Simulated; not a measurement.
Cm III, configuration [Hg] 5f8 6p5.5 7p0.5 (fractional occupations, a model configuration). Method: scalar-relativistic Kohn-Sham, r2SCAN, spin-polarised, spherical densities, finite nucleus; open shells are filled with parallel spins first (spin-orbit coupling, left out, can overturn this in heavy ions); meta-GGA in the generalised Kohn-Sham scheme; Fermi nuclear charge, rms radius 5.8153 fm; computed with a radial shooting solver on a logarithmic mesh with Libxc functionals.

X-ray form factor f0, the Fourier transform of the density (f0(0) = 94):

sin(theta)/lambda (1/angstrom),f0 (electrons)
0.05,92.884
0.1,89.959
0.15,85.961
0.2,81.424
0.25,76.741
0.3,72.219
0.4,64.250
0.5,57.757
0.6,52.369
0.8,43.805
1,37.337
1.25,31.117
1.5,26.105
2,18.843

Timing: the run behind this took 0.33 s (wall time) on one thread (processor not recorded).
